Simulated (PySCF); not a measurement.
Job file and geometry (Å, from GFN2-xTB) of an NMR shielding run on `InChI=1S/C6H9BBrCl/c1-2-3-4-5-6-7(8)9/h2-4H2,1H3`, GIAO PBE0/pcSseg-1 NMR shielding, non-relativistic, gas phase (PySCF 2.14.0, density-fitted response routines); density fitting, a coarse starting grid and PySCF grid level 2 are the driver's defaults:

```
$ OMP_NUM_THREADS=1 python probes_run.py task.json out

{"job": {"kind": "nmr", "xc": "PBE0", "basis": "pcSseg-1"}, "charge": 0, "multiplicity": 1}
C     -2.603883    -0.627267    -0.474544
C     -1.278679     0.124241    -0.476633
C     -0.873458     0.554405     0.931091
C      0.459989     1.313146     0.933811
C      1.557647     0.467574     0.538661
C      2.465028    -0.266422     0.218556
B      3.608076    -1.136899    -0.194172
Cl     3.623305    -2.821075     0.184755
Br     5.060958    -0.385007    -1.146556
H     -2.878428    -0.918412    -1.485245
H     -2.532791    -1.525826     0.134235
H     -3.397490    -0.002032    -0.070689
H     -1.364876     1.007618    -1.114314
H     -0.495968    -0.512107    -0.896307
H     -1.647102     1.201833     1.349524
H     -0.789254    -0.326557     1.571099
H      0.405663     2.167318     0.252443
H      0.672504     1.691787     1.938350
```

Task: Write the output of this run.

Result: 
```
coarse grid: 72160 points
cycle   1  E = -3292.1376043733  dE = -1.194e-01  |g| = 8.154e-01  |ddm| = 4.414e+00
cycle   2  E = -3292.1342005367  dE =  3.404e-03  |g| = 5.962e-01  |ddm| = 9.475e-01
cycle   3  E = -3292.1969612386  dE = -6.276e-02  |g| = 1.584e-01  |ddm| = 5.961e-01
cycle   4  E = -3292.2017649331  dE = -4.804e-03  |g| = 7.345e-02  |ddm| = 1.585e-01
cycle   5  E = -3292.2029655676  dE = -1.201e-03  |g| = 2.220e-02  |ddm| = 6.803e-02
cycle   6  E = -3292.2030893473  dE = -1.238e-04  |g| = 3.411e-03  |ddm| = 2.299e-02
cycle   7  E = -3292.2030920123  dE = -2.665e-06  |g| = 8.870e-04  |ddm| = 4.794e-03
final grid: 151624 points
cycle   8  E = -3292.2031605129  dE =  5.916e-08  |g| = 1.173e-03  |ddm| = 3.823e-03
cycle   9  E = -3292.2031602752  dE =  2.377e-07  |g| = 1.556e-03  |ddm| = 3.773e-03
cycle  10  E = -3292.2031608824  dE = -6.072e-07  |g| = 8.360e-05  |ddm| = 2.122e-03
cycle  11  E = -3292.2031608841  dE = -1.667e-09  |g| = 1.620e-05  |ddm| = 9.412e-05
cycle  12  E = -3292.2031608841  dE = -6.457e-11  |g| = 2.403e-06  |ddm| = 1.683e-05
converged SCF energy = -3292.2031608841

GIAO shielding tensors (ppm)
atom      isotropic    diamagn.    paramagn.     s11        s22        s33       span
  0 C      170.150     245.793     -75.642    159.290    163.163    187.998     28.708
  1 C      159.727     249.461     -89.735    146.468    161.454    171.258     24.790
  2 C      152.029     251.329     -99.299    141.114    148.529    166.445     25.332
  3 C      162.808     250.827     -88.018    152.166    161.889    174.370     22.205
  4 C       51.339     271.139    -219.800    -25.644     -6.507    186.169    211.812
  5 C       91.963     260.909    -168.946      2.363      5.307    268.217    265.854
  6 B       53.394     194.931    -141.538     25.245     39.398     95.539     70.294
  7 Cl     644.072    1147.121    -503.049    325.695    709.708    896.812    571.117
  8 Br    2054.240    3121.218   -1066.978   1357.386   2383.071   2422.264   1064.877
  9 H       30.377      28.611       1.766     25.696     27.679     37.756     12.060
 10 H       30.751      29.941       0.810     26.431     29.225     36.598     10.168
 11 H       30.781      28.839       1.942     26.464     28.689     37.191     10.727
 12 H       30.589      32.890      -2.301     25.815     30.417     35.533      9.718
 13 H       29.886      34.221      -4.336     24.169     30.198     35.291     11.122
 14 H       30.291      32.513      -2.221     25.427     29.626     35.821     10.394
 15 H       30.240      33.356      -3.116     26.437     29.994     34.289      7.851
 16 H       29.220      30.334      -1.115     24.639     28.431     34.588      9.949
 17 H       28.859      28.102       0.757     23.339     27.906     35.333     11.995
```

Relativistic effects, spin–orbit coupling among them, are left out; they matter for Br and for the light atoms bonded to it.

Size and cost of the density-fitted run: 229 basis functions, 94 s wall time on 1 thread of an Arm Neoverse N1, shared host; peak memory 0.96 GiB.
